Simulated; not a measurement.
A nudged elastic band was laid between two geometries of CH₈N₂O₂Si (14 atoms, charge 0, multiplicity 1).

Method: RKS PBE0-D4/def2-mTZVP.

```yaml
movable_images: 5
climbing_image: yes
spring: 5.0 eV/Å²
optimiser: quadratic models (default)
start_path: IDPP
force_threshold: 0.05 eV/Å
iteration_limit: 46
end_points: relaxed
```

Image 0:

```xyz
14
Properties=species:S:1:pos:R:3
N 0.097 -1.305 -1.342
C 0.213 -0.571 -0.108
N 1.313 -0.982 0.721
O -1.002 -0.730 0.597
O 0.422 0.768 -0.440
Si -0.545 1.981 0.165
H 0.877 -1.039 -1.934
H 0.197 -2.298 -1.151
H 1.435 -0.302 1.466
H 1.082 -1.867 1.164
H -1.693 -0.808 -0.076
H 0.036 3.215 -0.417
H -1.962 1.853 -0.266
H -0.483 2.057 1.649
```

Image 6:

```xyz
14
Properties=species:S:1:pos:R:3
N 1.121 -1.387 -0.514
C -0.068 -0.627 -0.235
N -0.289 -0.535 1.182
O -1.248 -1.168 -0.788
O 0.129 0.646 -0.784
Si 0.027 1.969 0.242
H 1.482 -1.116 -1.422
H 0.885 -2.373 -0.547
H -1.195 -0.903 1.440
H 0.450 -0.991 1.699
H -1.341 -0.786 -1.669
H 0.264 3.092 -0.704
H -1.315 2.151 0.851
H 1.087 1.998 1.279
```

Q: Which bonds break or form, and what moves?

A: No bond is made or broken. The height of N1 over the plane of its neighbours goes from 0.40 to -0.39 Å.

Q: What energy profile does the band end with?

A: The forces met the threshold. The highest image is number 2 of 0 to 6, 0.094 eV above the first end and 0.169 eV above the last; the last end lies 0.076 eV below the first. A vibrational analysis at the climbing image gives one clearly imaginary mode, 94i cm⁻¹: a first-order saddle point.

| image | path coordinate (Å) | energy (eV) | height of N1 over the plane of its neighbours (Å) |
| --- | --- | --- | --- |
| 0 | 0.00 | 0.000 | 0.40 |
| 1 | 1.44 | 0.045 | 0.40 |
| 2 | 2.87 | 0.094 | 0.38 |
| 3 | 3.61 | 0.074 | 0.37 |
| 4 | 4.34 | 0.023 | 0.35 |
| 5 | 5.07 | 0.006 | -0.30 |
| 6 | 5.81 | -0.076 | -0.39 |

Q: What is the geometry of the highest image?

A: 
```xyz
14
Properties=species:S:1:pos:R:3
N 0.562 -1.398 -1.291
C -0.003 -0.619 -0.227
N 0.692 -0.766 1.028
O -1.339 -1.012 -0.052
O 0.069 0.709 -0.658
Si -0.236 2.080 0.222
H 1.517 -1.099 -1.454
H 0.570 -2.379 -1.034
H 0.145 -0.333 1.769
H 0.737 -1.753 1.260
H -1.751 -0.967 -0.926
H -0.201 3.187 -0.761
H -1.569 2.018 0.881
H 0.794 2.303 1.272
```

Q: What are the harmonic wavenumbers there?

A: 94i, 88, 167, 220, 253, 380, 405, 487, 496, 557, 588, 717, 723, 770, 879, 904, 942, 957, 966, 981, 1079, 1098, 1119, 1316, 1384, 1412, 1685, 1717, 2224, 2229, 2265, 3500, 3538, 3588, 3630, 3816 cm⁻¹.

The band took 28 iterations and about 22 core-minutes.

The run took 11 min on 2 threads of Arm Neoverse V2, on a shared host, peak memory 0.41 GiB.
